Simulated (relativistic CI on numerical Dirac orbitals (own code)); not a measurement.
Line list: Forbidden lines, Lv XV

Method of calculation: Dirac-Coulomb-Breit CI, orbitals from a KLI potential per configuration, model QED (radiative potential, 1s self-energy scaled to tabulated hydrogen-like ionisation energies up to Z = 110 and extrapolated), unscaled Slater integrals (own radial code, finite nucleus).

CI space (outside the closed core [Xe] 4f14 5d10): 5f14 6s2 6p6 6d2, 5f14 6s2 6p6 6d 7s, 5f14 6s2 6p6 7s2, 5f14 6s2 6p6 6d 6f, 5f14 6s2 6p5 6d3, 5f14 6s2 6p6 6d 7p, 5f14 6s2 6p6 6f2, 5f14 6s2 6p6 7s 7p, 5f14 6s2 6p6 5g2, 5f14 6s2 6p6 6f 7s, 5f14 6s2 6p6 6d 5g, 5f14 6s2 6p6 5g 7s, 5f14 6s2 6p6 6d 6g, 5f14 6s2 6p6 7p2, 5f14 6s2 6p5 6d2 6f, 5f14 6s2 6p6 6d 7d, 5f14 6s2 6p6 6f 7p, 5f14 6s2 6p6 5g 7p, 5f14 6s2 6p6 6d 8s, 5f14 6s2 6p6 5g 6f, 5f14 6s 6p6 6d3, 5f14 6s2 6p6 6g2, 5f14 6s2 6p5 6d2 7s, 5f14 6s2 6p6 6g 7s, 5f13 6s2 6p6 6d2 5g, 5f13 6s2 6p6 6d3, 5f14 6s2 6p6 6d 8p, 5f14 6s2 6p6 6d 7f, 5f14 6s2 6p5 6d2 6g, 5f14 6s2 6p6 6g 7p. Double excitations out of closed p, d and f shells are left out; levels of such configurations are missing from the list, as are those of other unlisted configurations, and high levels can miss mixing partners. These lack a partner that the ground configuration has and come out too high: 5f14 6s2 6p5 6d2 6f, 5f14 6s2 6p5 6d2 7s, 5f13 6s2 6p6 6d2 5g, 5f14 6s2 6p5 6d2 6g.

```
λ vac (Å)                        Lower                            Upper  Type   A (s⁻¹)  log gf
   143.67    5f14 6s2 6p6 6d2 1G_4 [5]    5f14 6s2 6p6 6d 5g 1I_6 [140]    E2  4.71e+06   -3.72
   155.49    5f14 6s2 6p6 6d2 3F_4 [7]    5f14 6s2 6p6 6d 5g 1I_6 [140]    E2  4.88e+06   -3.64
   218.90  5f14 6s2 6p5 6d3 3H°_6 [31]     5f13 6s2 6p6 6d3 3I°_7 [265]    E2  3.43e+04   -5.43
   219.82  5f14 6s2 6p5 6d3 5G°_5 [48]     5f13 6s2 6p6 6d3 5H°_7 [285]    E2  8.73e+04   -5.02
   220.73  5f14 6s2 6p5 6d3 5F°_4 [24]     5f13 6s2 6p6 6d3 3H°_6 [238]    E2  1.00e+05   -5.02
   222.25  5f14 6s2 6p5 6d3 5G°_6 [52]     5f13 6s2 6p6 6d3 5I°_8 [289]    E2  9.52e+04   -4.92
   222.26  5f14 6s2 6p5 6d3 3G°_5 [28]     5f13 6s2 6p6 6d3 3H°_6 [249]    E2  3.37e+04   -5.49
   222.34  5f14 6s2 6p5 6d3 3G°_5 [28]     5f13 6s2 6p6 6d3 3I°_7 [247]    E2  9.31e+04   -4.98
   223.26  5f14 6s2 6p5 6d3 5D°_4 [40]     5f13 6s2 6p6 6d3 3H°_6 [270]    E2  7.71e+04   -5.13
   225.44  5f14 6s2 6p5 6d3 3H°_6 [31]     5f13 6s2 6p6 6d3 3K°_8 [245]    E2  9.71e+04   -4.90
   228.70  5f14 6s2 6p5 6d3 3G°_4 [33]     5f13 6s2 6p6 6d3 3H°_6 [249]    E2  4.53e+04   -5.34
   229.90  5f14 6s2 6p5 6d3 3G°_5 [39]     5f13 6s2 6p6 6d3 3I°_7 [265]    E2  6.10e+04   -5.14
   231.40  5f14 6s2 6p5 6d3 3G°_5 [39]     5f13 6s2 6p6 6d3 1I°_6 [261]    E2  5.41e+04   -5.25
   337.38    5f14 6s2 6p6 6d2 3F_3 [3]     5f14 6s2 6p6 6d 7s 1D_2 [13]    E2  4.59e+04   -5.41
   349.89    5f14 6s2 6p6 6d2 3F_2 [1]     5f14 6s2 6p6 6d 7s 3D_2 [11]    E2  1.18e+05   -4.97
   350.73    5f14 6s2 6p6 6d2 3F_3 [3]     5f14 6s2 6p6 6d 7s 3D_3 [12]    E2  5.86e+04   -5.12
   351.77    5f14 6s2 6p6 6d2 3P_2 [4]     5f14 6s2 6p6 6d 7s 1D_2 [13]    E2  2.76e+04   -5.59
   355.97    5f14 6s2 6p6 6d2 3F_2 [1]     5f14 6s2 6p6 6d 7s 3D_1 [10]    E2  1.10e+05   -5.20
   356.76    5f14 6s2 6p6 6d2 1G_4 [5]     5f14 6s2 6p6 6d 7s 1D_2 [13]    E2  9.88e+04   -5.03
   357.92  5f14 6s2 6p5 6d3 3G°_5 [28]  5f14 6s2 6p5 6d2 7s 5G°_6 [158]    E2  4.71e+04   -4.93
   365.51  5f14 6s2 6p5 6d3 3H°_6 [31]  5f14 6s2 6p5 6d2 7s 5G°_6 [158]    E2  6.29e+04   -4.79
   366.31    5f14 6s2 6p6 6d2 3P_2 [4]     5f14 6s2 6p6 6d 7s 3D_3 [12]    E2  4.02e+04   -5.25
   371.72    5f14 6s2 6p6 6d2 1G_4 [5]     5f14 6s2 6p6 6d 7s 3D_3 [12]    E2  5.71e+04   -5.08
   372.61    5f14 6s2 6p6 6d2 3P_1 [6]     5f14 6s2 6p6 6d 7s 3D_3 [12]    E2  2.76e+04   -5.40
   385.49    5f14 6s2 6p6 6d2 3P_0 [2]     5f14 6s2 6p6 6d 7s 3D_2 [11]    E2  2.38e+04   -5.58
   439.74    5f14 6s2 6p6 6d2 3F_4 [7]     5f14 6s2 6p6 6d 7s 1D_2 [13]    E2  6.23e+04   -5.04
   440.43    5f14 6s2 6p6 6d2 3F_3 [3]     5f14 6s2 6p6 6d 7s 3D_2 [11]    E2  3.67e+04   -5.27
   456.66    5f14 6s2 6p6 6d2 3P_2 [8]     5f14 6s2 6p6 6d 7s 1D_2 [13]    E2  3.97e+04   -5.21
   462.71    5f14 6s2 6p6 6d2 3F_4 [7]     5f14 6s2 6p6 6d 7s 3D_3 [12]    E2  4.10e+04   -5.04
   474.05    5f14 6s2 6p6 6d2 1G_4 [5]     5f14 6s2 6p6 6d 7s 3D_2 [11]    E2  3.96e+04   -5.18
```

Terms are leading LS components. Brackets give the number of a level in order of energy, since labels repeat. The list gives strong lines, with weight on those to low levels, among the lowest 400 of 2808 levels, so that lines to higher ones, which can be the strongest, are missing. Levels whose partners in the same complex of configurations lie outside the list can be far off, and so can their lines. Rates are taken at the computed energies, electric ones in the length gauge.

At this charge energies of transitions that change n are usually good to better than 1 %, and those within a shell (Δn = 0) to a few per cent. Terms inside the open d or f shell come out 10 to 20 % too wide with unscaled integrals. Levels and lines within the n = 5 or 6 shells can be off by up to 10 % or somewhat more, and those that change n by about 2 %, since core polarisation is missing.

LS names give the leading component of a level, which can be under half, so a name can repeat, a term be missing and a line seem to break the LS rules.

Cost: the run behind this needed 12 s of wall time on one thread of Intel Xeon Platinum 8175M (Skylake/Cascade Lake). The host was shared with other jobs.
